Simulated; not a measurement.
The numbers below are computed, except where a source is named.
Species: the actinium ion Ac59+. Configuration: [Ar] 3d10 4s2 (the NIST ground configuration).

Level of theory: scalar-relativistic Kohn-Sham, BLYP, spin-polarised, spherical densities, finite nucleus; Fermi nuclear charge, rms radius 5.6697 fm (a radial shooting solver on a logarithmic mesh with Libxc functionals).

Energy parts (eV):
| part | energy |
|---|---|
| total | -620351.67 |
| kinetic | 730651.59 |
| electron-nucleus | -1442977.68 |
| Hartree | 100381.12 |
| exchange-correlation | -8406.70 |

Orbitals (lengths in bohr, moments of r in powers of bohr):
orbital  occ.  eigenvalue (eV)      <r^2>      <r>
1s          2        -110555.3  0.0002872  0.01433
2s          2        -23245.56   0.004291  0.06009
2p          6        -20097.82   0.003767  0.05546
3s          2        -8232.894    0.02657   0.1525
3p          6        -7340.843    0.02777   0.1549
3d         10        -6563.410    0.02269   0.1398
4s          2        -4081.304     0.1011   0.2998

The highest occupied level is 4s at -4081.3 eV. For comparison, the ionisation energy in NIST's Atomic Spectra Database is 4093 eV (theoretical). In exact Kohn-Sham theory the highest level is minus the ionisation energy, but local and semilocal functionals leave it too shallow, through self-interaction and a potential that decays too fast; potentials with the right tail come closer. Summed over all electrons, <r^2> = 0.6807 bohr^2, which gives a Langevin (diamagnetic) susceptibility term of -0.539 x 10^-6 cm^3/mol. The density falls to 0.001 e/bohr^3 at r = 0.73 bohr.

Beside tabulated values, note that scalar-relativistic runs lack spin-orbit coupling.

Time and hardware: the run behind this took 0.14 s of wall time on one thread (processor not recorded).
